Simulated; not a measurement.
Results of a calculation; reference values are marked as such.
Sm32+, configuration [Ar] 3d10 4s1 4f1 (not the ground configuration).

Level of theory: Dirac Kohn-Sham, PBE, spin-unpolarised, spherical densities, finite nucleus; open shells fill j = l - 1/2 first; Fermi nuclear charge, rms radius 5.0819 fm (a radial shooting solver on a logarithmic mesh with Libxc functionals).

Energy parts (eV):
total: -268369.17
kinetic: 291952.39
electron-nucleus: -618007.40
Hartree: 62927.94
exchange-correlation: -5242.09

Orbitals (lengths in bohr, moments of r in powers of bohr):
| orbital | occ. | eigenvalue (eV) | <r> | <r^4> |
|---|---|---|---|---|
| 1s1/2 | 2 | -47872.08 | 0.02274 | 1.317e-06 |
| 2s1/2 | 2 | -8828.350 | 0.09629 | 0.0002091 |
| 2p1/2 | 2 | -8439.046 | 0.08053 | 0.0001298 |
| 2p3/2 | 4 | -7833.127 | 0.08712 | 0.0001672 |
| 3s1/2 | 2 | -2810.513 | 0.2505 | 0.007694 |
| 3p1/2 | 2 | -2644.195 | 0.2396 | 0.006944 |
| 3p3/2 | 4 | -2516.776 | 0.2515 | 0.008306 |
| 3d3/2 | 4 | -2232.848 | 0.2223 | 0.005849 |
| 3d5/2 | 6 | -2204.617 | 0.2260 | 0.006179 |
| 4s1/2 | 1 | -1318.258 | 0.5095 | 0.1178 |
| 4f5/2 | 1 | -966.8989 | 0.4900 | 0.1118 |
| 4f7/2 | 0 | -964.7293 | 0.4919 | 0.1132 |

The highest occupied level is 4f5/2 at -966.90 eV. The electron density at the nucleus is 5.324e+05 e/bohr^3.

Timing: the calculation behind this took 0.08 s of wall time on one thread (processor not recorded).
